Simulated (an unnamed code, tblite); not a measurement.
Cost and result up the ladder for Co tetrapyrazinoporphyrazine (C₂₄H₈CoN₁₆) (49 atoms). The state is a doublet with charge 0. Geometry: PBE-D4/def2-SVP.

```xyz
49

C     0.9550    4.7365   -4.2363
C     2.3278    4.4211   -4.0409
N     2.7505    3.4561   -3.2126
C     1.7473    2.8224   -2.5908
C     0.3869    3.1346   -2.7849
N    -0.0433    4.0978   -3.6107
C    -0.3764    2.2225   -1.9340
N    -1.6928    2.2439   -1.8767
C    -2.3662    1.4141   -1.1056
N    -1.8635    0.4293   -0.2641
C    -2.9428   -0.1944    0.3495
N    -2.9209   -1.1810    1.2228
C    -1.7895   -1.7182    1.6324
N    -0.4956   -1.3804    1.2553
C     0.3771   -2.2166    1.9408
N     1.6933   -2.2414    1.8800
C     2.3664   -1.4134    1.1066
N     1.8639   -0.4260    0.2679
C     2.9432    0.1967   -0.3470
N     2.9215    1.1859   -1.2173
C     1.7903    1.7254   -1.6247
N     0.4964    1.3867   -1.2483
C     4.1887   -0.4156    0.1141
N     5.4557   -0.1324   -0.2161
C     6.3477   -0.9115    0.4112
C     5.9823   -1.9321    1.3316
N     4.7122   -2.2093    1.6570
C     3.8265   -1.4267    1.0264
C    -0.3864   -3.1279    2.7926
N     0.0433   -4.0928    3.6166
C    -0.9554   -4.7328    4.2403
C    -2.3281   -4.4169    4.0449
N    -2.7502   -3.4497    3.2189
C    -1.7466   -2.8147    2.5990
C    -4.1886    0.4131   -0.1168
N    -5.4558    0.1263    0.2097
C    -6.3482    0.9006   -0.4230
C    -5.9830    1.9200   -1.3448
N    -4.7127    2.2012   -1.6664
C    -3.8267    1.4230   -1.0305
H     0.6748    5.5450   -4.9345
H     3.1013    4.9872   -4.5893
H     7.4146   -0.7350    0.1873
H     6.7688   -2.5391    1.8138
H    -0.6758   -5.5429    4.9368
H    -3.1018   -4.9846    4.5913
H    -7.4153    0.7207   -0.2028
H    -6.7699    2.5227   -1.8316
Co    0.0004    0.0027    0.0030
```

The unnamed code on 4 threads of AMD EPYC 7R13 on a shared host and a share (37 GiB) of an NVIDIA H100 80GB HBM3; xTB runs through tblite. Times are rough, summed over both states, and most runs start from the orbitals of an earlier one. PBE0-D4/def2-TZVP serves as the yardstick here, not as an exact answer. The other state is a quartet at its own geometry.

The xTB rows come from tblite. Single mean-field runs in def2-TZVP are fitted with def2-universal-jkfit.

Run but left out: HF/STO-3G, HF/def2-SVP, MP2/def2-SVP (doublet: ⟨S²⟩ 5.03 to 7.81, where a pure state has 0.75).

xTB has no spin-polarisation term.

```
                          level  functions  wall time  quartet − doublet (eV)  difference from PBE0-D4/def2-TZVP (eV)
                       GFN1-xTB        185          -                    1.45                                    0.16
                       GFN2-xTB        177          -                    1.01                                   -0.27
            revPBE-D4/def2-TZVP       1333       32 s                    1.43                                    0.15
 PBE-D4/def2-TZVP (with forces)       1333       37 s                    1.45                                    0.17
            r2SCAN-D4/def2-TZVP       1333       41 s                    1.35                                    0.07
PBE0-D4/def2-TZVP (with forces)       1333       58 s                    1.28                                    0.00
               B97M-V/def2-TZVP       1333       64 s                    1.39                                    0.11
```
